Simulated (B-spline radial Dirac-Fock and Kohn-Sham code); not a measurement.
## X-ray form factors of rutherfordium in several charge states

Calculated with a radial B-spline solver, using relativistic Hartree-Fock (Dirac-Fock) wave functions, averaged over the configuration.

Configurations: Rf⁴⁺ [Rn] 5f14; Rf²⁷⁺ [Xe] 4f14 5d9; Rf²⁸⁺ [Xe] 4f14 5d8; Rf²⁹⁺ [Xe] 4f14 5d7; Rf³⁰⁺ [Xe] 4f14 5d6; Rf³²⁺ [Xe] 4f14 5d4. The first column is f₀ of Rf⁴⁺, the others are differences from it.

```
s (Å⁻¹)     Rf⁴⁺  Δ Rf²⁷⁺  Δ Rf²⁸⁺  Δ Rf²⁹⁺  Δ Rf³⁰⁺  Δ Rf³²⁺
      0  100.000  -23.000  -24.000  -25.000  -26.000  -28.000
   0.05   99.226  -22.409  -23.400  -24.390  -25.381  -27.364
    0.1   97.001  -20.730  -21.692  -22.656  -23.620  -25.551
   0.15   93.595  -18.216  -19.133  -20.052  -20.973  -22.821
    0.2   89.373  -15.210  -16.066  -16.926  -17.789  -19.525
   0.25   84.718  -12.062  -12.844  -13.632  -14.424  -16.024
    0.3   79.956   -9.061   -9.760  -10.466  -11.179  -12.624
   0.35   75.327   -6.404   -7.014   -7.632   -8.259   -9.536
    0.4   70.979   -4.195   -4.713   -5.240   -5.777   -6.879
   0.45   66.982   -2.457   -2.883   -3.319   -3.767   -4.692
    0.5   63.350   -1.162   -1.499   -1.848   -2.208   -2.960
    0.6   57.103   +0.344   +0.164   -0.027   -0.229   -0.666
    0.7   51.979   +0.859   +0.801   +0.733   +0.655   +0.471
    0.8   47.713   +0.842   +0.863   +0.878   +0.886   +0.880
    0.9   44.102   +0.599   +0.661   +0.720   +0.776   +0.874
      1   40.995   +0.306   +0.379   +0.451   +0.523   +0.663
    1.1   38.276   +0.050   +0.113   +0.178   +0.243   +0.378
    1.2   35.852   -0.135   -0.093   -0.048   -0.002   +0.099
    1.4   31.624   -0.297   -0.302   -0.304   -0.304   -0.297
    1.6   27.954   -0.282   -0.314   -0.346   -0.377   -0.437
```
